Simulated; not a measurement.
A set of 12 reactions (isomerisation), with CCSD(T)/CBS values in kJ/mol:

| reaction | ΔE |
| --- | --- |
| `NC1C=CC1` → `C=C=C(C)N` | -0.9 |
| `COCC=O` → `C=COCO` | 0.7 |
| `[BH2][AlH][CH2]CO` → `CO[B](C)[AlH2]` | -181.7 |
| `CCCCOC(C)=O` → `CC(C)OCC1CO1` | 199.6 |
| `BS[SiH2]OC` → `OBCS[SiH3]` | -0.5 |
| `C=[CH][GeH]([OH])[SH]` → `[CH3][GeH2][O]C=S` | 86.7 |
| `BS[SiH2]OC` → `O[SiH2]CBS` | -55.3 |
| `C=C[SiH](C)F` → `C/C([SiH3])=C\F` | 248.2 |
| `CC[SiH](N)F` → `CC(N)[SiH2]F` | 157.6 |
| `NCC1O[SiH2]1` → `C[Si@H]1O[C@@H]1N` | -65.7 |
| `C/C=C1\N[SiH2]1` → `C[SiH](C)C#N` | -226.7 |
| `BS[SiH2]OC` → `CB[SiH](O)S` | 16.7 |

Calculated with an electronic-structure code (gas phase, PBE0-D4/def2-TZVP geometries, no zero-point term in ΔE). CBS: MP2 limit from def2 TZ/QZ plus the TZ coupled-cluster correction, frozen cores. Double bonds are as drawn, so ΔE can hold a change between cis and trans. Functionals use def2-TZVPP. B3LYP here is the variant with VWN-RPA as its local correlation; programs differ in this. For Ge outer-core shells are correlated without core-valence functions, which leaves a few kJ/mol of doubt a bond. Scalar relativity is left out up to krypton. Each species was taken in one conformer, which may not be the lowest. Close contacts that the SMILES don't draw, and that count in the energies: S···B 2.13 Å in `CB[SiH](O)S`.

(1) Give the mean, mean absolute and largest difference (level minus CCSD(T)/CBS, kJ/mol) for: PBE-D4, PBE0-D4, ωB97X-V, ωB97M-V, B2PLYP, PBE, r2SCAN, PBE0, B3LYP, SCS-MP2/def2-TZVPP, CCSD/def2-TZVPP, CCSD(T)/def2-TZVPP, HF/def2-QZVPP, MP2/def2-QZVPP. (An estimate is asked.)

The largest T1 diagnostic in the set is 0.015, for `[CH3][GeH2][O]C=S` (customary mark 0.02).

CCSD(T)/CBS is a level of theory with its own doubt, and the functionals carry their triple-zeta basis error, so these figures describe this set and don't rank the functionals.

Results:

(1) The program gave:
```
             level  mean  mean absolute  largest
            PBE-D4  -7.2           13.8     38.7
           PBE0-D4  -3.3            8.8     31.8
           ωB97X-V  -0.2            5.9    -15.5
           ωB97M-V  -2.0            3.5     -8.2
            B2PLYP  -1.5            6.7    -15.8
               PBE  -7.2           14.1     37.8
            r2SCAN  -4.2            9.2     22.3
              PBE0  -3.3            8.9     31.3
             B3LYP  -2.3            9.9    -27.4
SCS-MP2/def2-TZVPP   0.5            4.8    -18.5
   CCSD/def2-TZVPP   0.3            3.1    -12.7
CCSD(T)/def2-TZVPP  -1.4            2.7     -8.5
     HF/def2-QZVPP   8.9           16.3     63.4
    MP2/def2-QZVPP  -0.2            3.1      6.4
```

Wall-clock times of runs on species here (11 to 20 atoms): PBE-D4/def2-TZVPP single point (22 runs), 1.1 to 6 s each on 2 to 4 threads, plus one NVIDIA H100 GPU for 2 of the runs; wB97X-V/def2-TZVPP single point (22 runs), 2.8 to 16 s each on 2 to 4 threads, plus one NVIDIA H100 GPU for 2 of the runs; MP2/def2-QZVPP single point (22 runs), 6 to 60 s each on 2 to 4 threads, plus one NVIDIA H100 GPU for 2 of the runs; PBE0-D4/def2-TZVP vibrational analysis (13 runs), 67 s to 5.7 min each on 4 threads. They ran on various AMD EPYC, Arm Neoverse and Intel Xeon processors (where recorded). Some hosts and some GPUs were shared with other jobs. The program was a development build.
